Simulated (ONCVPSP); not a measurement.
Logarithmic derivatives: Ti, ONCV

- Element: titanium
- Generator: ONCVPSP 4.0.1
- Type: optimised norm-conserving Vanderbilt (ONCV)
- Functional: PBE
- Relativity: scalar-relativistic
- Frozen core: [Ne] 3s2
- Valence charge: 10
- Reference configuration: 3p6 3d3 4s1
- Partial waves: 4s: rc 3.30 bohr, ncon 3, nbas 7, qcut 1.6 1/bohr, 2 projectors, debl 2 Ha; 3p: rc 1.45 bohr, ncon 3, nbas 6, qcut 8.6 1/bohr, 3 projectors, debl 1.2 Ha; 3d: rc 1.60 bohr, ncon 4, nbas 9, qcut 9.8 1/bohr, 2 projectors, debl 3.3 Ha
- Local potential: polynomial inside 1.35 bohr (lpopt 5, dvloc0 3 Ha)
- Core correction: none

In the p channel the program set the typed energies aside and used -1.312, 0.250, 1.450 Ha.

The phase is arctan(r·R′/R) of the radial function R(r), unwrapped; energies in Ha, scanned from -3 to 5 Ha. A pole is an energy at which the radial function vanishes at the test radius. The pseudo phase is shifted by a multiple of π to meet the all-electron one at the reference energy, and phase errors are pseudo minus all-electron; the curves can meet again beyond the range given. Levels narrower than the energy grid can be missing from the lists of poles.

Question: For each channel, where are the poles, and over which energies does the pseudopotential scatter like the atom?

Answer:

```csv
channel,radius (bohr),reference energy (Ha),"poles, all-electron","poles, pseudo",unbroken range about the reference energy with phases within 0.05 rad,phase error 1 Ha above the reference energy (rad)
s,3.34,-0.14,"-2.17, 0.40, 2.85","0.38, 1.31, 2.85",-2.2 to 0.8,-0.068
p,1.47,-1.31,-0.26,-0.26,the whole range,-0.000
d,1.62,-0.07,0.82,0.82,the whole range,+0.000
```

Note: no bound ghost flagged; GHOST(+) flagged for s at 34.4 eV.

Phases in the d channel:

```
E (Ha)  all-electron  pseudo
 -2.98         1.224   1.224
 -2.76         1.204   1.204
 -2.54         1.180   1.181
 -2.32         1.152   1.153
 -2.10         1.117   1.118
 -1.88         1.073   1.074
 -1.66         1.016   1.017
 -1.44         0.938   0.939
 -1.22         0.827   0.827
 -1.00         0.656   0.656
 -0.78         0.380   0.381
 -0.56        -0.046  -0.045
 -0.34        -0.547  -0.547
 -0.12        -0.940  -0.940
  0.10        -1.191  -1.191
  0.32        -1.352  -1.352
  0.54        -1.464  -1.464
  0.76        -1.549  -1.549
  0.98        -1.620  -1.619
  1.20        -1.684  -1.683
  1.42        -1.746  -1.745
  1.64        -1.811  -1.811
  1.86        -1.886  -1.885
  2.08        -1.976  -1.976
  2.30        -2.095  -2.095
  2.52        -2.264  -2.263
  2.74        -2.513  -2.513
  2.96        -2.876  -2.875
  3.18        -3.312  -3.312
  3.40        -3.695  -3.695
  3.62        -3.963  -3.963
  3.84        -4.140  -4.139
  4.06        -4.260  -4.259
  4.28        -4.345  -4.344
  4.50        -4.409  -4.407
  4.72        -4.459  -4.457
  4.94        -4.498  -4.496
```

Timing: the ONCVPSP run behind this took 4.3 s of wall time on one thread (processor not recorded).
